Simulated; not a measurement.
Kinetic energies: the exact non-interacting value of the Kohn-Sham orbitals and orbital-free approximations, in hartree. Species: N [He] 2s2 2p3; Hf4+ [Xe] 4f14; Ne [Ne]; Rn3+ [Hg] 6p3. Method: non-relativistic Kohn-Sham, exchange-only LDA, spin-polarised, spherical densities, point nucleus; computed with a radial shooting solver on a logarithmic mesh with Libxc functionals. Every spin shell is full or empty, so the densities are truly spherical. Functionals are evaluated on that one density, not self-consistently.

| functional | N | Hf4+ | Ne | Rn3+ |
|---|---|---|---|---|
| exact | 53.7093 | 14307.5 | 127.491 | 21850.3 |
| Thomas-Fermi | 48.764 | 13616 | 116.52 | 20868 |
| TF + vW | 92.193 | 18868 | 205.91 | 28413 |
| TF + vW/9 | 53.589 | 14199 | 126.45 | 21706 |
| LC94 | 53.747 | 14301 | 127.19 | 21858 |
| APBEK | 53.791 | 14306 | 127.37 | 21863 |
| revAPBEK | 54.133 | 14327 | 127.97 | 21891 |
| Perdew 92 | 53.599 | 14200 | 126.47 | 21708 |
| Pearson | 51.988 | 14175 | 124.20 | 21674 |
| LKT | 77.757 | 16671 | 173.87 | 25234 |
| DePristo-Kress | 53.297 | 14272 | 126.89 | 21809 |
| Ernzerhof | 54.360 | 14231 | 127.58 | 21750 |

Cost: 4 timed runs behind this took 0.14 to 0.41 s of wall time each, on one thread (processor not recorded).
